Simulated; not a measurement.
Consider the formal exchange of groups at a B–C bond: `NCB(O)Cl` + `CSB(C)N` → `CB(N)B(O)Cl` + `CSCN`.

Computed with an electronic-structure code on PBE0-D4/def2-TZVP structures; ΔE is electronic, products minus reactants. CCSD(T)/CBS adds triple-zeta CCSD(T) − MP2 to the extrapolated MP2 energy (def2 sets, frozen cores). One conformer a species, not always the lowest.

```
      species  CCSD(T)/CBS(def2) energy (Eh)
   `NCB(O)Cl`                     -655.60765
    `CSB(C)N`                     -558.28290
`CB(N)B(O)Cl`                     -681.06305
       `CSCN`                     -532.78841
```

Question: Work out ΔE.

Answer: ΔE = (-681.06305) + (-532.78841) − (-655.60765) − (-558.28290) = 0.03909 Eh = +102.6 kJ/mol.

Largest T1 diagnostic among the species: 0.013.

From PBE to PBE0 (25 % exact exchange), in def2-TZVPP and without D4, ΔE moves by +7.9 kJ/mol.

Wall-clock times of runs on species here: CCSD(T)/def2-TZVPP single point (4 runs), 95 s to 7.8 min each. They ran on 2 to 4 threads of Arm Neoverse V1 or Arm Neoverse V2 (where recorded). Some shared hosts; development build.
